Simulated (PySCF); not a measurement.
A series of related molecules.

All values: PBE0/pcSseg-1 (PySCF) at GFN2-xTB geometries, gas phase, one conformer each.

**Question.** Rank by the lowest IAO charge on any atom, highest value first.
A. `C#C[C@H]1CC(=C\F)/C1=C/F`
B. `C#C[C@H]1CC(=C\F)/C1=C/C`
C. `C#C[C@@H]1[SiH2]/C(=C\F)C1=C`
D. `C#C[C@H]1CO/C(=C/F)C1=C`
E. `C=C1[C@@H](C#C)[C@@H](/C1=C/F)F`
F. `C#C[C@H]1[SiH2]C/C(=C\F)C1=C`

**Answer.** A (-0.266 e), E (-0.313 e), D (-0.346 e), C (-0.395 e), B (-0.422 e), F (-0.550 e).

**Question.** Rank by HOMO–LUMO gap, highest first.
A. `C#C[C@H]1C/C(=C/F)C1=C`
B. `C#C[C@@H]1[SiH2]/C(=C\F)C1=C`
C. `C(/F)=C1\C([C@H]([SiH2]C1)C#C)=C`
D. `[C@H]1(C(=C)[SiH2]/C(C1)=C/F)C#C`

**Answer.** D (6.43 eV), C (5.75 eV), A (5.53 eV), B (5.29 eV).

**Question.** Rank by HOMO energy, lowest first.
A. `F[C@@H]1/C(=C/F)C(=C)[C@H]1C#C`
B. `C#C[C@H]1C/C(=C\F)[SiH2]C1=C`
C. `C1(/C([C@H](C#C)[SiH2]1)=C)=C\F`
D. `C#CC[C@@H]1C/C(=C\F)C1=C`
E. `C#C[C@H]1CC(=C\F)/C1=C/C`

**Answer.** B (-7.32 eV), A (-7.04 eV), C (-6.75 eV), D (-6.58 eV), E (-6.39 eV).

All values together:

```csv
SMILES,change,formula,μ (D),HOMO (eV),LUMO (eV),lowest IAO charge (e),highest IAO charge (e),lowest Hirshfeld charge (e),highest Hirshfeld charge (e)
C#C[C@H]1C/C(=C/F)C1=C,parent,C8H7F,1.41,-6.70,-1.16,-0.317 (C),+0.201 (H),-0.123 (C),+0.090 (H)
C#C[C@H]1CC(=C\F)/C1=C/C,H on C replaced by CH3,C9H9F,1.69,-6.39,-0.96,-0.422 (C),+0.200 (H),-0.121 (C),+0.090 (H)
C#C[C@H]1CC(=C\F)/C1=C/F,H on C replaced by F,C8H6F2,0.70,-6.64,-1.17,-0.266 (F),+0.202 (H),-0.118 (C),+0.092 (H)
C#C[C@@H]1[SiH2]/C(=C\F)C1=C,C replaced by Si,C7H7FSi,0.65,-6.75,-1.47,-0.395 (C),+0.769 (Si),-0.134 (C),+0.366 (Si)
C#CC[C@@H]1C/C(=C\F)C1=C,CH2 inserted into a C-C bond,C9H9F,0.74,-6.58,-1.07,-0.331 (C),+0.200 (H),-0.122 (C),+0.089 (H)
C#C[Si@H]1C/C(=C/F)C1=C,C replaced by Si,C7H7FSi,1.57,-6.62,-1.33,-0.543 (C),+0.902 (Si),-0.161 (C),+0.389 (Si)
C#C[C@H]1CO/C(=C/F)C1=C,O inserted into a C-C bond,C8H7FO,1.82,-6.27,-1.01,-0.346 (O),+0.204 (H),-0.121 (O),+0.094 (H)
C#C[C@H]1C/C(=C\F)[SiH2]C1=C,SiH2 inserted into a C-C bond,C8H9FSi,1.42,-7.32,-0.89,-0.325 (C),+0.741 (Si),-0.120 (C),+0.331 (Si)
C#C[C@H]1[SiH2]C/C(=C\F)C1=C,SiH2 inserted into a C-C bond,C8H9FSi,0.50,-6.67,-0.92,-0.550 (C),+0.785 (Si),-0.163 (C),+0.368 (Si)
C#C[C@@H]1C(=C)/C(=C\F)[C@H]1F,H on C replaced by F,C8H6F2,0.95,-7.04,-1.53,-0.313 (C/F),+0.203 (H),-0.117 (F),+0.093 (H)
```

Conformers: `[CH:1]#[C:2][CH2:3][C@@H:4]1[CH2:5]/[C:6](=[CH:7]\[F:8])[C:9]1=[CH2:10]` with C2–C3–C4–C5 174°; `[CH:1]#[C:2][C@H:3]1[CH2:4][O:5]/[C:6](=[CH:7]/[F:8])[C:9]1=[CH2:10]` with C2–C3–C4–O5 146°, C3–C4–O5–C6 -21°, C4–O5–C6–C7 -171°, O5–C6–C9–C10 -174°; `[CH:1]#[C:2][C@H:3]1[CH2:4]/[C:5](=[CH:6]\[F:7])[SiH2:8][C:9]1=[CH2:10]` with C2–C3–C4–C5 77°, C3–C4–C5–C6 -148°, C4–C5–Si8–C9 -10°, C5–Si8–C9–C10 167°; `[CH:1]#[C:2][C@H:3]1[SiH2:4][CH2:5]/[C:6](=[CH:7]\[F:8])[C:9]1=[CH2:10]` with C2–C3–Si4–C5 127°, C3–Si4–C5–C6 13°, Si4–C5–C6–C7 150°, C5–C6–C9–C10 -147°.

**Question.** Give the shifts from the parent, `C#C[C@H]1C/C(=C/F)C1=C`.

**Answer.** 
```csv
SMILES,change in μ (D),change in HOMO (eV),change in LUMO (eV)
C#C[C@H]1CC(=C\F)/C1=C/C,+0.28,+0.31,+0.20
C#C[C@H]1CC(=C\F)/C1=C/F,-0.71,+0.06,-0.01
C#C[C@@H]1[SiH2]/C(=C\F)C1=C,-0.76,-0.05,-0.31
C#CC[C@@H]1C/C(=C\F)C1=C,-0.67,+0.12,+0.09
C#C[Si@H]1C/C(=C/F)C1=C,+0.16,+0.08,-0.17
C#C[C@H]1CO/C(=C/F)C1=C,+0.41,+0.43,+0.15
C#C[C@H]1C/C(=C\F)[SiH2]C1=C,+0.01,-0.62,+0.27
C#C[C@H]1[SiH2]C/C(=C\F)C1=C,-0.91,+0.03,+0.24
C#C[C@@H]1C(=C)/C(=C\F)[C@H]1F,-0.46,-0.34,-0.37
```

Timing: 10 timed runs behind this (PBE0/pcSseg-1 NMR shielding; inputs of 16 to 19 atoms) needed 46 s to 2.6 min of wall time each (median 77 s), on one thread of Arm Neoverse N1 or Intel Xeon at 2.5 GHz. The hosts were shared, so the times are rough.
